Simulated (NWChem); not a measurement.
```csv
,SMILES,formula,geometry optimised at
A,F[C@@H]1[C@H](F)[C@H]1Cl,C3H3ClF2,PBE-D3(BJ)/def2-SVP
B,C[O][Ge][NH2],"CH5GeNO, singlet",PBE-D3(BJ)/def2-SVP
C,CC(F)(Cl)Cl,C2H3Cl2F,PBE0/def2-SVP
D,[NH]=[W](=[O])([F])[Cl],WNHOClF,PBE0/def2-SVP
```

Question: Rank by dipole moment, lowest first, as NWChem gives it at r2SCAN0/def2-SVP; def2 core potentials past Kr. Flexible species stand in one conformer each, which need not be the lowest.

Answer: A (1.33 D), D (1.66 D), C (2.07 D), B (2.60 D)
